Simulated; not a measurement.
`[F][Hf]([Cl])([Cl])[Cl]` + `CC(C)N` → `CC(C)[NH][Hf]([Cl])([Cl])[Cl]` + H–F at 500 K and 1 bar (ligand exchange at the Hf–F bond).

Computed with an electronic-structure code on PBE0-D4/def2-TZVP structures; ΔE is electronic, products minus reactants. CCSD(T)/CBS is the MP2 limit (def2-TZVPP, def2-QZVPP) plus CCSD(T) − MP2 in def2-TZVPP, frozen cores. This one scheme is used for every species. Elements past krypton have def2 core potentials. For Hf outer-core shells are correlated without core-valence functions, which leaves a few kJ/mol of doubt a bond. Each species was taken in one conformer, which may not be the lowest.

```json
{"species": "`[F][Hf]([Cl])([Cl])[Cl]`", "CCSD(T)/CBS energy (Eh)": "-1527.34680", "H − E (kJ/mol)": "56.8", "S (J/(mol·K))": "426.8"}
{"species": "`CC(C)N`", "CCSD(T)/CBS energy (Eh)": "-174.28253", "H − E (kJ/mol)": "357.8", "S (J/(mol·K))": "357.5"}
{"species": "`CC(C)[NH][Hf]([Cl])([Cl])[Cl]`", "CCSD(T)/CBS energy (Eh)": "-1601.20172", "H − E (kJ/mol)": "373.8", "S (J/(mol·K))": "592.1"}
{"species": "H–F", "CCSD(T)/CBS energy (Eh)": "-100.39570", "H − E (kJ/mol)": "39.4", "S (J/(mol·K))": "188.7"}
```

H − E and S are ideal-gas, rigid-rotor, harmonic terms from PBE0-D4/def2-TZVP, for one conformer and one mirror image of each species. 1 Eh = 2625.50 kJ/mol, R = 8.31446 J/(mol·K).

Q: By hand: ΔE, ΔH, ΔS and ΔG.

A: ΔE = (-1601.20172) + (-100.39570) − (-1527.34680) − (-174.28253) = 0.03191 Eh = 83.8 kJ/mol. Δ(H − E) = 373.8 + 39.4 − 56.8 − 357.8 = -1.4, so ΔH = 82.4 kJ/mol. ΔS = 592.1 + 188.7 − 426.8 − 357.5 = -3.5 J/(mol·K). ΔG = 82.4 − 500 × (-3.5)/1000 = 84.2 kJ/mol.

Q: By hand: the equilibrium constant, and the temperature at which ΔG would vanish if ΔH and ΔS stayed fixed.

A: log₁₀ K = −ΔG/(RT ln 10) = -8.8. ΔH and −TΔS have one sign here, so there is no such temperature. One of them is within its doubt of zero, so this could turn.

The number of gas molecules stays the same, so ΔS is small and ΔH decides. A doubt of 5 kJ/mol in ΔE shifts log₁₀ K by 0.5 here. Other conformers and mirror images would add mixing entropy, several J/(mol·K) or more a flexible species. Modes under 60 cm⁻¹, often nearly free rotors, make the harmonic entropy too high. These are equilibria of isolated gas molecules and say nothing of rates. Largest T1 diagnostic: 0.014 (customary marks: 0.02 for closed shells, 0.045 for open ones).

Wall times of runs on species here (2 to 16 atoms): CCSD(T)/def2-QZVPP single point, 0.75 s on 2 threads; PBE0-D4/def2-TZVP relaxation (4 runs), 0.76 to 56 s each on 2 to 5 threads, plus one NVIDIA H100 GPU for one of the runs; MP2/def2-QZVPP single point (3 runs), 7.5 to 19 s each on 4 to 5 threads, plus one NVIDIA H100 GPU for one of the runs; PBE0-D4/def2-TZVP vibrational analysis (4 runs), 1.2 s to 3.8 min each on 2 to 5 threads, plus one NVIDIA H100 GPU for one of the runs. They ran on various AMD EPYC, Arm Neoverse and Intel Xeon processors (where recorded). Some hosts and some GPUs were shared, and the program was a development build.
